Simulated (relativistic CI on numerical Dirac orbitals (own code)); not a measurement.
**Ra⁸⁴⁺: computed level list**

Computed by Dirac-Coulomb-Breit CI, KLI orbitals optimised for each configuration, QED by a radiative potential, unscaled Slater integrals (own radial code, finite nucleus).

CI space (outside the closed core 1s2): 2s2, 2s 2p, 2p2, 2p 3s, 2p 3p, 2s 3s, 2s 3p, 2s 3d, 2s 4s, 2s 4p, 2s 4d, 2s 4f, 3s2, 3s 3p, 3p2. Levels of other configurations are missing.

| No. | Configuration | Term | J | E (eV) | % | Next component (%) | Lifetime (s) | jj configuration (%) |
| --- | --- | --- | --- | --- | --- | --- | --- | --- |
| 1 | 2s2 | 1S | 0 | 0.0 | 99 | 1 2p2 3P |  | closed (99) |
| 2 | 2s 2p | 3P° | 0 | 240.3 | 100 |  |  | 2s 2p1/2 (100) |
| 3 | 2s 2p | 3P° | 1 | 279.6 | 69 | 31 1P° | 1.12e-10 | 2s 2p1/2 (100) |
| 4 | 2p2 | 3P | 0 | 660.5 | 67 | 32 1S | 8.44e-12 | 2p1/2^2 (99) |
| 5 | 2s 2p | 3P° | 2 | 3565.1 | 100 |  | 6.23e-12 | 2s 2p3/2 (100) |
| 6 | 2s 2p | 1P° | 1 | 3680.0 | 69 | 31 3P° | 1.39e-14 | 2s 2p3/2 (100) |
| 7 | 2p2 | 3P | 1 | 3928.2 | 100 |  | 1.83e-14 | 2p1/2 2p3/2 (100) |
| 8 | 2p2 | 1D | 2 | 3945.4 | 66 | 34 3P | 1.93e-14 | 2p1/2 2p3/2 (100) |
| 9 | 2p2 | 3P | 2 | 7272.1 | 66 | 34 1D | 9.46e-15 | 2p3/2^2 (100) |
| 10 | 2p2 | 1S | 0 | 7358.8 | 68 | 32 3P | 8.75e-15 | 2p3/2^2 (100) |
| 11 | 2s 3s | 3S | 1 | 16606.4 | 100 |  | 1.24e-15 | 2s 3s (100) |
| 12 | 2s 3s | 1S | 0 | 16653.6 | 99 |  | 1.54e-15 | 2s 3s (99) |
| 13 | 2s 3p | 3P° | 1 | 16713.8 | 66 | 33 1P° | 9.05e-16 | 2s 3p1/2 (99) |
| 14 | 2s 3p | 3P° | 0 | 16715.5 | 100 |  | 1.05e-13 | 2s 3p1/2 (100) |
| 15 | 2p 3s | 3P° | 0 | 16897.5 | 100 |  | 1.67e-15 | 2p1/2 3s (100) |
| 16 | 2p 3s | 3P° | 1 | 16900.6 | 66 | 33 1P° | 1.41e-15 | 2p1/2 3s (99) |
| 17 | 2p 3p | 3D | 1 | 16961.0 | 74 | 22 1P | 5.66e-16 | 2p1/2 3p1/2 (100) |
| 18 | 2p 3p | 3P | 0 | 17036.4 | 67 | 32 1S | 5.68e-16 | 2p1/2 3p1/2 (99) |
| 19 | 2s 3p | 3P° | 2 | 17700.6 | 100 |  | 5.20e-14 | 2s 3p3/2 (100) |
| 20 | 2s 3p | 1P° | 1 | 17709.6 | 67 | 33 3P° | 7.93e-16 | 2s 3p3/2 (100) |
| 21 | 2s 3d | 3D | 1 | 17740.2 | 100 |  | 2.57e-16 | 2s 3d3/2 (100) |
| 22 | 2s 3d | 3D | 2 | 17745.7 | 65 | 35 1D | 2.42e-16 | 2s 3d3/2 (100) |
| 23 | 2p 3p | 3D | 2 | 17972.6 | 44 | 28 1D | 8.86e-16 | 2p1/2 3p3/2 (86) |
| 24 | 2p 3p | 3P | 1 | 17978.6 | 49 | 30 3S | 1.11e-15 | 2p1/2 3p3/2 (100) |
| 25 | 2s 3d | 3D | 3 | 17989.7 | 100 |  | 2.91e-16 | 2s 3d5/2 (100) |
| 26 | 2s 3d | 1D | 2 | 18016.4 | 55 | 31 3D | 3.20e-16 | 2s 3d5/2 (86) |
| 27 | 2p 3s | 3P° | 2 | 20258.9 | 100 |  | 1.92e-15 | 2p3/2 3s (100) |
| 28 | 2p 3s | 1P° | 1 | 20271.3 | 67 | 33 3P° | 1.09e-15 | 2p3/2 3s (100) |
| 29 | 2p 3p | 3P | 1 | 20352.6 | 51 | 29 3S | 5.85e-16 | 2p3/2 3p1/2 (100) |
| 30 | 2p 3p | 3D | 2 | 20353.1 | 49 | 33 1D | 5.82e-16 | 2p3/2 3p1/2 (100) |
| 31 | 2p 3p | 3D | 3 | 21319.1 | 100 |  | 1.03e-15 | 2p3/2 3p3/2 (100) |
| 32 | 2p 3p | 1P | 1 | 21320.5 | 55 | 38 3S | 1.00e-15 | 2p3/2 3p3/2 (100) |
| 33 | 2p 3p | 3P | 2 | 21360.1 | 66 | 34 1D | 9.84e-16 | 2p3/2 3p3/2 (100) |
| 34 | 2p 3p | 1S | 0 | 21396.4 | 67 | 33 3P | 9.92e-16 | 2p3/2 3p3/2 (100) |
| 35 | 2s 4s | 3S | 1 | 22240.3 | 100 |  | 2.02e-15 | 2s 4s (100) |
| 36 | 2s 4s | 1S | 0 | 22257.6 | 100 |  | 1.95e-15 | 2s 4s (100) |
| 37 | 2s 4p | 3P° | 1 | 22282.2 | 67 | 33 1P° | 1.38e-15 | 2s 4p1/2 (100) |
| 38 | 2s 4p | 3P° | 0 | 22282.5 | 100 |  | 3.75e-15 | 2s 4p1/2 (100) |
| 39 | 2s 4p | 3P° | 2 | 22692.8 | 100 |  | 7.47e-15 | 2s 4p3/2 (100) |
| 40 | 2s 4p | 1P° | 1 | 22695.7 | 67 | 33 3P° | 1.32e-15 | 2s 4p3/2 (100) |
| 41 | 2s 4d | 3D | 1 | 22708.5 | 100 |  | 5.70e-16 | 2s 4d3/2 (100) |
| 42 | 2s 4d | 3D | 2 | 22710.6 | 64 | 36 1D | 5.68e-16 | 2s 4d3/2 (100) |
| 43 | 2s 4d | 3D | 3 | 22815.1 | 100 |  | 6.72e-16 | 2s 4d5/2 (100) |
| 44 | 2s 4d | 1D | 2 | 22822.4 | 64 | 36 3D | 6.66e-16 | 2s 4d5/2 (100) |
| 45 | 2s 4f | 3F° | 3 | 22824.9 | 58 | 42 1F° | 1.28e-15 | 2s 4f5/2 (100) |
| 46 | 2s 4f | 3F° | 2 | 22825.5 | 100 |  | 1.28e-15 | 2s 4f5/2 (100) |
| 47 | 2s 4f | 3F° | 4 | 22875.3 | 100 |  | 1.34e-15 | 2s 4f7/2 (100) |
| 48 | 2s 4f | 1F° | 3 | 22877.2 | 58 | 42 3F° | 1.35e-15 | 2s 4f7/2 (100) |

Energies count from the lowest computed level; ° marks odd parity; lifetimes are radiative, by E1, M1, E2, M2 decay to levels of this space only; some are left blank where a channel outside the calculation adds to the decay or the decay crosses a small, uncertain gap. Filled j subshells are mostly left out of the jj labels.

The mean weight of the leading LS term, summed over parents, in these 48 levels is 79 %, and that of the leading jj configuration (from the same eigenvectors) 99 %, so jj coupling describes them better and the LS labels are nominal.

At this charge energies of transitions that change n are usually good to better than 1 %, and those within a shell (Δn = 0) to a few per cent.

LS names give the leading component of a level, which can be under half, so a name can repeat, a term be missing and a line seem to break the LS rules.

The run behind this took 1 s of wall time on one thread (processor not recorded).
